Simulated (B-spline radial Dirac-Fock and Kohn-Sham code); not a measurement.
# Pa³⁺ 4d3/2: cross section and angular parameters

System: Pa³⁺, configuration [Rn] 5f2; threshold 767.4 eV (orbital energy of the model). Level of theory: Dirac-Hartree-Slater photoionisation with a Latter tail; cross sections with all multipoles, angular parameters from the dipole term and its interference with E2; a radial atomic solver.

The run's input, task.json:

```json
{"items": [{
  "Z": 91,
  "q": 3,
  "cfg": [[1, 0, 2], [2, 0, 2], [2, 1, 6], [3, 0, 2], [3, 1, 6], [3, 2, 10], [4, 0, 2], [4, 1, 6], [4, 2, 10], [4, 3, 14], [5, 0, 2], [5, 1, 6], [5, 2, 10], [5, 3, 2], [6, 0, 2], [6, 1, 6]],
  "A": 231,
  "rrms": 5.6995,
  "do": "xps",
  "hv": [59.6, 67.1, 95.5, 102.0, 150, 174.0, 191.0, 200, 232.0, 293.0, 392.0, 647.0, 663.0, 703.0, 836.0, 927.0, 1000, 1190.0, 1253.6, 2000, 2400.0, 2600.0, 2960.0, 2984.4, 3860.0, 5414.7, 7100.0, 9251.7, 10300.0, 12600.0]
}]}
```

Launch: `python xray2_run.py task.json out`

```
hν (eV)  σ (kb)       β       γ      δ
    836     214  -0.386   0.037  0.007
    927     215  -0.317  -0.121  0.189
   1000     210  -0.134  -0.041  0.198
   1190       ?       ?       ?      ?
 1253.6     181   0.381   0.184  0.099
   2000    98.1   1.001   0.018  0.009
   2400    71.3   1.140  -0.048  0.010
   2600    61.3   1.189  -0.061  0.013
   2960    47.3   1.256  -0.058  0.020
 2984.4    46.6   1.259  -0.057  0.020
   3860    26.7   1.351   0.036  0.038
 5414.7    11.8   1.407   0.321  0.063
   7100    5.81   1.411   0.653  0.086
 9251.7    2.77   1.386   1.046  0.112
  10300    2.02   1.368   1.219  0.124
  12600    1.10   1.325   1.554  0.150
```

Question: Give the values at 1190 eV.

Answer: σ = 190 kb, β = 0.276, γ = 0.159, δ = 0.122.

Values without a named source are computed, but for edge energies of neutral atoms, which are taken from tables.
